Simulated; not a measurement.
Consider the formal hydrolysis of the In–Zn bond: `[OH][InH][ZnH]` + H₂O → `[OH][InH][OH]` + `[ZnH2]`.

Computed with an electronic-structure code on PBE0-D4/def2-TZVP structures; ΔE is electronic, products minus reactants. CCSD(T)/CBS is the MP2 limit (def2-TZVPP, def2-QZVPP) plus CCSD(T) − MP2 in def2-TZVPP, frozen cores. This one scheme is used for every species. Functionals use def2-TZVPP. HSE06 is defined as in plane-wave codes. def2 core potentials past Kr. For In outer-core shells are correlated without core-valence functions, which leaves a few kJ/mol of doubt a bond. Scalar relativity is left out up to krypton. One conformer a species, not always the lowest.

```
             level  ΔE (kJ/mol)  difference from CCSD(T)/CBS
         r2SCAN-D4         34.8                         -7.6
        r2SCANh-D4         38.6                         -3.8
        r2SCAN0-D4         44.0                          1.6
           ωB97M-V         39.4                         -3.0
            r2SCAN         34.8                         -7.6
           r2SCANh         38.7                         -3.7
             HSE06         49.3                          6.9
RPA@PBE/def2-TZVPP         30.7                        -11.7
      MP2/def2-SVP         36.3                         -6.1
     CCSD/def2-SVP         47.8                          5.4
       CCSD(T)/CBS         42.4                            0
```

Largest T1 diagnostic among the species: 0.017.

From BLYP to BHLYP (50 % exact exchange), in def2-TZVPP and without D4, ΔE moves by +7.7 kJ/mol. In def2-TZVPP, CCSD(T) changes the Hartree–Fock value by −8.7 kJ/mol (the triples alone add −3.0 kJ/mol) and MP2 by −9.2 kJ/mol. At CCSD(T), def2-SVP lies +4.0 kJ/mol from the extrapolated value and def2-TZVPP −5.4 kJ/mol.

Wall-clock times of runs on species here (3 to 6 atoms): PBE0-D4/def2-TZVPP single point (4 runs), 0.2 to 2.8 s each; r2SCAN0-D4/def2-TZVPP single point (4 runs), 0.4 to 6.5 s each; wB97M-V/def2-TZVPP single point (4 runs), 0.55 to 12 s each; PBE0-D4/def2-TZVP vibrational analysis (4 runs), 0.8 s to 1.7 min each. They ran on 2 to 4 threads of Arm Neoverse V1 (where recorded). Some hosts were shared, so the times are rough. The program was a development build.
